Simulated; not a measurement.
The gradient vanishes at this geometry of [Al(OSiH3)2]+.

```xyz
11

Al     0.3064     1.8013     0.1306
O     -0.9970     0.9046     0.8051
Si    -2.2321     0.0067     1.4329
H     -1.7071    -0.9630     2.4138
H     -3.0388    -0.5785     0.3446
H     -3.0487     1.0549     2.1535
O      1.2575     0.6303    -0.6948
Si     2.1432    -0.5269    -1.4710
H      1.3550    -1.1173    -2.5700
H      2.6806    -1.4945    -0.4948
H      3.2808     0.2825    -2.0497
```
Charge +1, spin multiplicity 3.

Question: Minimum or saddle, according to B3LYP (VWN5)/def2-TZVP, unrestricted?

Answer: Minimum. Harmonic wavenumbers (cm⁻¹): 43, 51, 54, 96, 112, 140 (the lowest ones). At this level the state lies 66.0 kcal/mol above the end found at multiplicity 1. At this point <S²> = 2.01.
